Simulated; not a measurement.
`BB(C)[SiH2]F` + `BCl` → `BB(C)BCl` + `F[SiH3]`  (formal exchange of groups at a B–Si bond)

Program: an electronic-structure code. Geometries: PBE0-D4/def2-TZVP. ΔE: electronic, gas phase. CBS: MP2 limit from def2 TZ/QZ plus the TZ coupled-cluster correction, frozen cores. This one scheme is used for every species. DFT in def2-TZVPP. One conformer a species, not always the lowest.

(1) Is it downhill or uphill in electronic energy at CCSD(T)/CBS, and by how much? (Estimate.)

(2) What do these levels give: ωB97X-V, B2PLYP, r2SCAN, HF/def2-TZVPP, MP2/def2-TZVPP, HF/def2-QZVPP? (Best estimate.)

Largest T1 diagnostic among the species: 0.014.

## Answers

(1) Computed: Downhill: ΔE = -0.10 eV.

(2) The calculation gave: ωB97X-V -0.08, B2PLYP -0.10, r2SCAN -0.08, HF/def2-TZVPP -0.13, MP2/def2-TZVPP -0.11, HF/def2-QZVPP -0.14 eV.

Wall-clock times of runs on species here: CCSD(T)/def2-TZVPP single point (4 runs), 1.1 s to 2.3 min each. They ran on 2 to 4 threads of Arm Neoverse V1 (where recorded). Some shared hosts; development build.
